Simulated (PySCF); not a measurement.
HCl$_{3}$Ge (SMILES [Cl][GeH]([Cl])[Cl]), singlet, at a GFN2-xTB geometry; PBE0/6-31G, IEF-PCM(water) (PySCF).

PySCF was given this input:
```python
from pyscf import gto, scf, dft, solvent

mol = gto.M(
    atom='''
Ge   -0.029049   -0.004472    0.416877
Cl   -0.207622    1.974789   -0.294308
Cl    1.838375   -0.785497   -0.181350
Cl   -1.568135   -1.179651   -0.422955
H    -0.134932   -0.020774    1.936363
''',
    basis='6-31g',
    charge=0,
    spin=0,
    verbose=4,
)

mf = dft.RKS(mol)
mf.xc = 'pbe0'
mf = mf.PCM()
mf.with_solvent.method = 'IEF-PCM'
mf.with_solvent.eps = 78.3553
mf.with_solvent.vdw_scale = 1.0
mf.kernel()
mf.analyze()
```

It wrote (shortened):

```
PySCF version 2.14.0

[INPUT] verbose = 4
[INPUT] num. atoms = 5
[INPUT] num. electrons = 84
[INPUT] charge = 0
[INPUT] spin (= nelec alpha-beta = 2S) = 0
[INPUT] symmetry False subgroup None
[INPUT] Mole.unit = angstrom
[INPUT] Symbol           X                Y                Z      unit          X                Y                Z       unit  Magmom
[INPUT]  1 Ge    -0.029049000000  -0.004472000000   0.416877000000 AA   -0.054894654192  -0.008450855229   0.787783357630 Bohr   0.0
[INPUT]  2 Cl    -0.207622000000   1.974789000000  -0.294308000000 AA   -0.392348717434   3.731810363804  -0.556161516268 Bohr   0.0
[INPUT]  3 Cl     1.838375000000  -0.785497000000  -0.181350000000 AA    3.474025264247  -1.484374201667  -0.342701832690 Bohr   0.0
[INPUT]  4 Cl    -1.568135000000  -1.179651000000  -0.422955000000 AA   -2.963345676345  -2.229217312569  -0.799269113015 Bohr   0.0
[INPUT]  5 H     -0.134932000000  -0.020774000000   1.936363000000 AA   -0.254984525440  -0.039257170512   3.659195747741 Bohr   0.0

nuclear repulsion = 562.747194240014
number of shells = 34
number of NR pGTOs = 232
number of NR cGTOs = 68
basis = 6-31g
ecp = {}

******** <class 'pyscf.solvent._attach_solvent.PCMRKS'> ********
method = PCMRKS
initial guess = minao
damping factor = 0
level_shift factor = 0
DIIS = <class 'pyscf.scf.diis.CDIIS'>
diis_start_cycle = 1
diis_space = 8
diis_damp = 0
SCF conv_tol = 1e-09
SCF conv_tol_grad = None
SCF max_cycles = 50
direct_scf = True
direct_scf_tol = 1e-13
XC library pyscf.dft.libxc version 7.1.2
    S. Lehtola, C. Steigemann, M. J. T. Oliveira, and M. A. L. Marques,  SoftwareX 7, 1–5 (2018)
XC functionals = pbe0
    C. Adamo and V. Barone,  J. Chem. Phys. 110, 6158 (1999)
    M. Ernzerhof and G. E. Scuseria,  J. Chem. Phys. 110, 5029 (1999)
radial grids:
    Treutler-Ahlrichs [JCP 102, 346 (1995); DOI:10.1063/1.469408] (M4) radial grids

becke partition: Becke, JCP 88, 2547 (1988); DOI:10.1063/1.454033
pruning grids: <function nwchem_prune>
grids dens level: 3
symmetrized grids: False
atomic radii adjust function: <function treutler_atomic_radii_adjust>
small_rho_cutoff = 0
******** <class 'pyscf.solvent.pcm.PCM'> (In testing) ********

WARN: PCM is an experimental feature. It is still in testing.
Features and APIs may be changed in the future.

lebedev_order = 29 (302 grids per sphere)
eps = 78.3553
frozen = False
Set gradient conv threshold to 3.16228e-05
Initial guess from minao.
tot grids = 87088
PCM E_diel = -0.00178753047109589
Solvent Energy = -0.00178753047109589
init E= -3456.96533207955
  HOMO = -0.329204880187463  LUMO = -0.0373656762001771  gap/eV = 7.94135
PCM E_diel = -0.0365658766602535
Solvent Energy = -0.0365658766602535
cycle= 1 E= -3457.08638486288  delta_E= -0.121  |g|= 0.383  |ddm|= 2.41
  HOMO = -0.310649015167829  LUMO = -0.0620707922984298  gap/eV = 6.76416
PCM E_diel = -0.00863647736494012
Solvent Energy = -0.00863647736494012
cycle= 2 E= -3457.09964863979  delta_E= -0.0133  |g|= 0.406  |ddm|= 1.46
  HOMO = -0.340043327117841  LUMO = -0.0506256792706905  gap/eV = 7.87546
PCM E_diel = -0.017779765258379
Solvent Energy = -0.017779765258379
cycle= 3 E= -3457.1473156962  delta_E= -0.0477  |g|= 0.0395  |ddm|= 0.627
  HOMO = -0.338975652190911  LUMO = -0.046273893545953  gap/eV = 7.96482
PCM E_diel = -0.0186157982696019
Solvent Energy = -0.0186157982696019
cycle= 4 E= -3457.14755070697  delta_E= -0.000235  |g|= 0.00501  |ddm|= 0.0427
  HOMO = -0.338204748227651  LUMO = -0.0449089712794097  gap/eV = 7.98098
PCM E_diel = -0.0186660828222729
Solvent Energy = -0.0186660828222729
cycle= 5 E= -3457.14755469561  delta_E= -3.99e-06  |g|= 0.00125  |ddm|= 0.00796
  HOMO = -0.338381432324368  LUMO = -0.0451655407318778  gap/eV = 7.97881
PCM E_diel = -0.0186651912163293
Solvent Energy = -0.0186651912163293
cycle= 6 E= -3457.14755513035  delta_E= -4.35e-07  |g|= 8.35e-05  |ddm|= 0.00261
  HOMO = -0.338378671866182  LUMO = -0.0451624191466644  gap/eV = 7.97882
PCM E_diel = -0.0186655788136778
Solvent Energy = -0.0186655788136778
cycle= 7 E= -3457.14755513314  delta_E= -2.79e-09  |g|= 6.55e-06  |ddm|= 0.000174
  HOMO = -0.338377051307299  LUMO = -0.0451619267821433  gap/eV = 7.97879
PCM E_diel = -0.0186660101260718
Solvent Energy = -0.0186660101260718
cycle= 8 E= -3457.14755513317  delta_E= -2.27e-11  |g|= 1.28e-06  |ddm|= 2.46e-05
  HOMO = -0.33837714217785  LUMO = -0.04516198108296  gap/eV = 7.97879
PCM E_diel = -0.0186659965837296
Solvent Energy = -0.0186659965837296
Extra cycle  E= -3457.14755513317  delta_E= -2.27e-12  |g|= 7.81e-07  |ddm|= 3.33e-06
converged SCF energy = -3457.14755513317
**** SCF Summaries ****
Total Energy =                       -3457.147555133169135
Nuclear Repulsion Energy =             562.747194240013755
One-electron Energy =                -5921.067053684488201
Two-electron Energy =                 1901.190970307888847
Two-electron Coulomb Energy =         2064.863349308952365
DFT Exchange-Correlation Energy =     -163.672379001063604
HOMO-LUMO gap [eV] =                     7.978790935469551
**** MO energy ****
MO #1   energy= -399.133026326311  occ= 2
MO #2   energy= -101.708051402124  occ= 2
MO #3   energy= -101.708021286704  occ= 2
MO #4   energy= -101.708004915351  occ= 2
MO #5   energy= -49.9837724963169  occ= 2
MO #6   energy= -44.4677418114996  occ= 2
MO #7   energy= -44.4677412392132  occ= 2
MO #8   energy= -44.4663345081142  occ= 2
MO #9   energy= -9.54262345402726  occ= 2
MO #10  energy= -9.54257927986556  occ= 2
MO #11  energy= -9.542559290245    occ= 2
MO #12  energy= -7.27662597707192  occ= 2
MO #13  energy= -7.27659055465997  occ= 2
MO #14  energy= -7.27657499310879  occ= 2
MO #15  energy= -7.26783246618789  occ= 2
MO #16  energy= -7.26780544781448  occ= 2
MO #17  energy= -7.26779012541164  occ= 2
MO #18  energy= -7.26765082828879  occ= 2
MO #19  energy= -7.26762418858046  occ= 2
MO #20  energy= -7.26761116331738  occ= 2
MO #21  energy= -6.36337955744392  occ= 2
MO #22  energy= -4.52016991804699  occ= 2
MO #23  energy= -4.52016763423525  occ= 2
MO #24  energy= -4.51463678107603  occ= 2
MO #25  energy= -1.29812991193888  occ= 2
MO #26  energy= -1.29812720536663  occ= 2
MO #27  energy= -1.29224006573931  occ= 2
MO #28  energy= -1.29085631245948  occ= 2
MO #29  energy= -1.29085373070164  occ= 2
MO #30  energy= -0.902284820449099 occ= 2
MO #31  energy= -0.858319358776102 occ= 2
MO #32  energy= -0.858284786697046 occ= 2
MO #33  energy= -0.580647254179109 occ= 2
MO #34  energy= -0.437164529277843 occ= 2
MO #35  energy= -0.436221593566823 occ= 2
MO #36  energy= -0.436209154265029 occ= 2
MO #37  energy= -0.363153378719385 occ= 2
MO #38  energy= -0.36313328178687  occ= 2
MO #39  energy= -0.349053114958472 occ= 2
MO #40  energy= -0.349041103958934 occ= 2
MO #41  energy= -0.340727248894343 occ= 2
MO #42  energy= -0.33837714217785  occ= 2
MO #43  energy= -0.04516198108296  occ= 0
MO #44  energy= 0.0200007791186573 occ= 0
MO #45  energy= 0.0200275371405029 occ= 0
MO #46  energy= 0.104375993802091  occ= 0
MO #47  energy= 0.140504871447592  occ= 0
MO #48  energy= 0.167981497935308  occ= 0
MO #49  energy= 0.191435995466887  occ= 0
MO #50  energy= 0.19145714394486   occ= 0
 ** Mulliken pop on meta-lowdin orthogonal AOs  **
 ** Mulliken pop  **
 ** Mulliken atomic charges  **
charge of    0Ge =      0.76139
charge of    1Cl =     -0.26652
charge of    2Cl =     -0.26648
charge of    3Cl =     -0.26646
charge of    4H =      0.03807
Dipole moment(X, Y, Z, Debye): -0.21636, -0.03425,  3.10566
```
